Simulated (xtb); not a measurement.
C4H9OSn, charge +3, singlet, at a GFN2-xTB geometry of the parent state (such geometries of metal compounds can be far from the true shape) (a state made from the parent by changing its charge).

The xtb input:
```
$ xtb mol.xyz --gfn 1 --chrg 3 --uhf 0 --json

# file mol.xyz
15

Sn     0.57860348     0.99037821     0.99602755
O     -0.13951525    -0.23880407    -0.24016626
C     -0.69301889    -1.18621963    -1.19298609
C      0.35754660    -2.26620988    -1.41139384
C     -1.96370062    -1.75208190    -0.57416742
C     -0.98384300    -0.41492838    -2.47294697
H      0.00267037    -3.01018296    -2.11844506
H      0.57924891    -2.75285016    -0.46071701
H      1.26974182    -1.81057548    -1.79876224
H     -1.71926578    -2.24375716     0.36831025
H     -2.42869660    -2.47166480    -1.24150070
H     -2.66452557    -0.93918319    -0.37975242
H     -0.05851124     0.02257598    -2.84991934
H     -1.69426393     0.38487527    -2.25993678
H     -1.40235463    -1.07107684    -3.23035818
```

**Question.** What does this run give for the partial charges in atom order, total energy, HOMO-LUMO gap?

**Answer.** 
| Property | Value |
|---|---|
| partial charges in atom order | Sn1 1.47, O2 -0.51, C3 0.34, C4 0.00, C5 0.00, C6 0.00, H7 0.16, H8 0.20, H9 0.20, H10 0.20, H11 0.16, H12 0.20, H13 0.20, H14 0.20, H15 0.16 |
| total energy | -18.4829 Eh |
| HOMO-LUMO gap | 0.00 eV |

The gap vanishes because the two highest electrons are spread evenly over a degenerate pair of orbitals (occupations 1.00 and 1.00) at the parent's unrelaxed geometry. This is thus no true closed-shell singlet, and the ground state may have another spin or a distorted shape.
